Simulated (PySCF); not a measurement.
A side-by-side comparison of computed properties.

First species: C₆H₁₀O.
SMILES: `C1C[C@H]2CC[C@@H]1O2`

Second species: C3H7F2NSi.
Cartesian coordinates in Å at the GFN2-xTB level; atoms count from 1:
```
atom  x, y, z in Å
C1     2.6615    0.0977   -0.5775
N2     1.6040   -0.5502   -0.7320
C3     0.3337    0.1042   -0.6420
C4    -0.4245   -0.4383    0.5701
F5     0.1905    0.0416    1.7250
Si6   -2.2731    0.0695    0.6233
F7    -2.9076   -0.5313   -0.7299
H8     2.7064    1.1784   -0.3998
H9     3.6001   -0.4342   -0.6202
H10    0.4194    1.2000   -0.5558
H11   -0.2333   -0.1507   -1.5412
H12   -0.2865   -1.5261    0.6061
H13   -2.9604   -0.5717    1.7292
H14   -2.4310    1.5106    0.5225
```

Levels: B3LYP/def2-SVPD for HOMO energy, LUMO energy, HOMO–LUMO gap and static isotropic polarisability; TDDFT B3LYP/def2-SVPD for lowest singlet excitation; TDA B3LYP/def2-SVPD for lowest triplet excitation (Tamm–Dancoff). Geometries: GFN2-xTB. Each structure is a single optimised conformer of the isolated species, non-relativistic unless stated; the electronic structure was computed with PySCF and density fitting.

The conformers computed, where there is a choice (atom-mapped SMILES and torsion angles):
- `[CH2:1]=[N:2][CH2:3][C@@H:4]([F:5])[SiH2:6][F:7]`: C1–N2–C3–C4 -115°, N2–C3–C4–F5 71°, C3–C4–Si6–F7 60°

The conformers of `C1C[C@H]2CC[C@@H]1O2` aren't listed.

```csv
property,column X,column Y
HOMO energy,-7.26 eV,-7.31 eV
LUMO energy,0.37 eV,-0.81 eV
HOMO–LUMO gap,7.63 eV,6.50 eV
lowest singlet excitation,6.73 eV,4.92 eV
lowest triplet excitation (Tamm–Dancoff),6.64 eV,4.13 eV
static isotropic polarisability,68.2 au,72.2 au
```

Task: Which column belongs to which species?

Result: Column X is the first species and column Y the second. The first has 17 atoms and 54 electrons, the second 14 and 64.

Task: How does each property change from the first species to the second?

Result: HOMO energy -0.05 eV; LUMO energy -1.18 eV; HOMO–LUMO gap -1.13 eV; lowest singlet excitation -1.81 eV; lowest triplet excitation (Tamm–Dancoff) -2.51 eV; static isotropic polarisability +4.0 au.

On the first: The vertical singlet–triplet gap S1 − T1 is 0.09 eV (TDDFT singlet less Tamm–Dancoff triplet; S1: HOMO→LUMO, weight 0.98; T1: HOMO→LUMO, weight 0.97). No computed singlet falls in the visible range (750 to 380 nm, 1.65 to 3.26 eV); S1 lies 3.47 eV above its blue end.

On the second: The vertical singlet–triplet gap S1 − T1 is 0.79 eV (TDDFT singlet less Tamm–Dancoff triplet; S1: HOMO→LUMO, weight 0.98; T1: HOMO→LUMO, weight 0.96). In wavenumbers S1 is 39700 cm⁻¹ (1 eV = 8065.54 cm⁻¹).

Cost: of two timed runs behind this (TDDFT B3LYP/def2-SVPD; inputs of 14 to 17 atoms), the shorter needed 34 s of wall time and the longer 55 s, on one thread of Arm Neoverse N1 (where recorded). Some hosts were shared, so the times are rough.
